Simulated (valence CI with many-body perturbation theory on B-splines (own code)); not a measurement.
Energy levels of Rn LXXII

Calculated by valence CI with perturbative core correlation (CI+MBPT): five valence electrons over a frozen Dirac-Fock core [Ne], a basis of 11 s, 11 p, 10 d, 8 f, 5 g, 2 h functions for each j, with the one-electron correlation potential Σ1 (screened to all orders), the two-electron term Σ2, the three-electron term Σ3, Breit, model QED; selected single and double excitations, second order for the rest, scaled by the run's own slope (own B-spline code, finite nucleus).

The last digits are not significant, and no measured levels were compared; by estimate large intervals hold to a few tenths of a per cent, small ones and those within an open d or f shell to about a per cent. Among the levels kept, up to 3200 cm⁻¹ of a level comes from second order outside the variational space, and about a tenth of that is noise between levels of different J, which matters for small intervals.

Levels 91 to 135 of 171, with energies above the lowest level, (3s^2 3p1/2^2 3p3/2) J=3/2. "Leading %" is the weight of the configuration and term that name the level; weights of strongly mixed levels are sums over their largest components and can fall short. In the jj column 3d3/2^4 stands for four electrons in 3d with j = 3/2. Lifetimes count E1, E2, E3, M1 and M2 decay at the calculated energies, and are blank where another channel may lead or the interval is too uncertain; long ones can be off by a factor of two.

| No. | Configuration | Term | J | E (× 10³ cm⁻¹) | Leading % | Leading jj | Lifetime |
| --- | --- | --- | --- | --- | --- | --- | --- |
| 91 | 3p⁵ | ²P° | 3/2 | 15789 | 50 | 3p1/2^2 3p3/2^3 (50 %) | 134 fs |
| 92 | 3s²3p²3d | ²D | 5/2 | 15800 | 51 | 3s^2 3p3/2^2 3d5/2 (96 %) | 610 fs |
| 93 | 3s3p³3d | ²G° | 9/2 | 15841 | 47 | 3s 3p1/2 3p3/2^2 3d3/2 (98 %) | 384 fs |
| 94 | 3s3p³3d | ⁴F° | 3/2 | 15919 | 43 | 3s 3p1/2 3p3/2^2 3d3/2 (88 %) | 147 fs |
| 95 | 3s3p³3d | ²F° | 7/2 | 15998 | 28 | 3s 3p1/2 3p3/2^2 3d3/2 (86 %) | 131 fs |
| 96 | 3s3p³3d | ⁴D° | 5/2 | 16010 | 25 | 3s 3p1/2 3p3/2^2 3d3/2 (94 %) | 104 fs |
| 97 | 3s3p³3d | ⁴D° | 1/2 | 16031 | 50 | 3s 3p1/2 3p3/2^2 3d3/2 (82 %) | 131 fs |
| 98 | 3s3p³3d | ⁴P° | 3/2 | 16108 | 26 | 3s 3p1/2 3p3/2^2 3d3/2 (88 %) | 73.2 fs |
| 99 | 3s3p³3d | ⁴F° | 3/2 | 16144 | 25 | 3s 3p1/2 3p3/2^2 3d3/2 (92 %) | 76.1 fs |
| 100 | 3s3p³3d | ²F° | 5/2 | 16156 | 28 | 3s 3p1/2 3p3/2^2 3d3/2 (98 %) | 92.4 fs |
| 101 | 3s3p³3d | ²G° | 7/2 | 16158 | 59 | 3s 3p1/2 3p3/2^2 3d3/2 (95 %) | 76.8 fs |
| 102 | 3s3p³3d | ²F° | 5/2 | 16195 | 33 | 3s 3p1/2 3p3/2^2 3d3/2 (94 %) | 78.0 fs |
| 103 | 3s3p³3d | ²F° | 5/2 | 16362 | 14 | 3s 3p1/2 3p3/2^2 3d3/2 (72 %) | 65.8 fs |
| 104 | 3s3p³3d | ²P° | 3/2 | 16375 | 17 | 3s 3p1/2 3p3/2^2 3d3/2 (80 %) | 78.2 fs |
| 105 | 3s3p³3d | ⁴D° | 1/2 | 16397 | 45 | 3s 3p1/2 3p3/2^2 3d3/2 (95 %) | 56.7 fs |
| 106 | 3p⁵ | ²P° | 3/2 | 16431 | 14 | 3s 3p1/2 3p3/2^2 3d3/2 (48 %) | 49.7 fs |
| 107 | 3s3p³3d | ²P° | 1/2 | 16447 | 24 | 3s 3p1/2 3p3/2^2 3d3/2 (82 %) | 47.6 fs |
| 108 | 3s²3p3d² | ²G° | 7/2 | 16743 | 31 | 3s^2 3p3/2 3d3/2^2 (85 %) | 51.2 fs |
| 109 | 3s²3p3d² | ⁴F° | 5/2 | 16819 | 22 | 3s^2 3p3/2 3d3/2^2 (64 %) | 38.0 fs |
| 110 | 3s²3p3d² | ⁴D° | 1/2 | 16828 | 45 | 3s^2 3p3/2 3d3/2^2 (65 %) | 39.1 fs |
| 111 | 3s3p³3d | ⁶D° | 9/2 | 16840 | 46 | 3s 3p1/2 3p3/2^2 3d5/2 (97 %) | 553 fs |
| 112 | 3s²3p3d² | ⁴D° | 3/2 | 16867 | 18 | 3s^2 3p3/2 3d3/2^2 (57 %) | 35.6 fs |
| 113 | 3s3p³3d | ⁴D° | 7/2 | 16881 | 46 | 3s 3p1/2 3p3/2^2 3d5/2 (96 %) | 430 fs |
| 114 | 3s²3p3d² | ²P° | 3/2 | 17040 | 25 | 3s^2 3p3/2 3d3/2^2 (72 %) | 36.4 fs |
| 115 | 3s3p³3d | ⁴G° | 11/2 | 17076 | 97 | 3s 3p1/2 3p3/2^2 3d5/2 (97 %) | 689 fs |
| 116 | 3s3p³3d | ⁴F° | 9/2 | 17089 | 60 | 3s 3p1/2 3p3/2^2 3d5/2 (96 %) | 543 fs |
| 117 | 3s3p³3d | ⁴D° | 1/2 | 17100 | 38 | 3s 3p1/2 3p3/2^2 3d5/2 (90 %) | 315 fs |
| 118 | 3s3p³3d | ⁴D° | 5/2 | 17221 | 38 | 3s 3p1/2 3p3/2^2 3d5/2 (94 %) | 322 fs |
| 119 | 3s3p³3d | ⁴D° | 3/2 | 17282 | 34 | 3s 3p1/2 3p3/2^2 3d5/2 (96 %) | 249 fs |
| 120 | 3s3p³3d | ²S° | 1/2 | 17283 | 43 | 3s 3p1/2 3p3/2^2 3d5/2 (91 %) | 257 fs |
| 121 | 3s3p³3d | ²F° | 7/2 | 17302 | 50 | 3s 3p1/2 3p3/2^2 3d5/2 (87 %) | 318 fs |
| 122 | 3s3p³3d | ⁴D° | 5/2 | 17312 | 30 | 3s 3p1/2 3p3/2^2 3d5/2 (86 %) | 233 fs |
| 123 | 3s3p³3d | ²P° | 3/2 | 17387 | 45 | 3s 3p1/2 3p3/2^2 3d5/2 (83 %) | 221 fs |
| 124 | 3s3p³3d | ⁴D° | 7/2 | 17397 | 23 | 3s 3p1/2 3p3/2^2 3d5/2 (80 %) | 169 fs |
| 125 | 3s3p³3d | ²G° | 9/2 | 17404 | 50 | 3s 3p1/2 3p3/2^2 3d5/2 (69 %) | 196 fs |
| 126 | 3s3p³3d | ⁴D° | 5/2 | 17431 | 29 | 3s 3p1/2 3p3/2^2 3d5/2 (82 %) | 168 fs |
| 127 | 3s3p³3d | ²D° | 5/2 | 17508 | 35 | 3s 3p1/2 3p3/2^2 3d5/2 (91 %) | 300 fs |
| 128 | 3s3p³3d | ⁴D° | 7/2 | 17532 | 36 | 3s 3p1/2 3p3/2^2 3d5/2 (97 %) | 88.8 fs |
| 129 | 3s3p³3d | ²F° | 7/2 | 17564 | 42 | 3s 3p1/2 3p3/2^2 3d5/2 (83 %) | 173 fs |
| 130 | 3s3p³3d | ²P° | 3/2 | 17565 | 25 | 3s 3p1/2 3p3/2^2 3d5/2 (83 %) | 233 fs |
| 131 | 3s3p³3d | ²D° | 5/2 | 17592 | 35 | 3s 3p1/2 3p3/2^2 3d5/2 (88 %) | 179 fs |
| 132 | 3s3p³3d | ²S° | 1/2 | 17640 | 25 | 3s 3p1/2 3p3/2^2 3d5/2 (73 %) | 187 fs |
| 133 | 3s3p²3d² | ⁶F | 3/2 | 17669 | 12 | 3s 3p1/2 3p3/2 3d3/2^2 (63 %) | 777 fs |
| 134 | 3s3p³3d | ²D° | 3/2 | 17696 | 38 | 3s 3p1/2 3p3/2^2 3d5/2 (87 %) | 97.0 fs |
| 135 | 3s3p³3d | ²D° | 5/2 | 17758 | 24 | 3s 3p1/2 3p3/2^2 3d5/2 (79 %) | 93.0 fs |

Time and hardware: the run behind this took 2.7 min (wall time) on one thread of Arm Neoverse V2. The host was shared with other jobs.
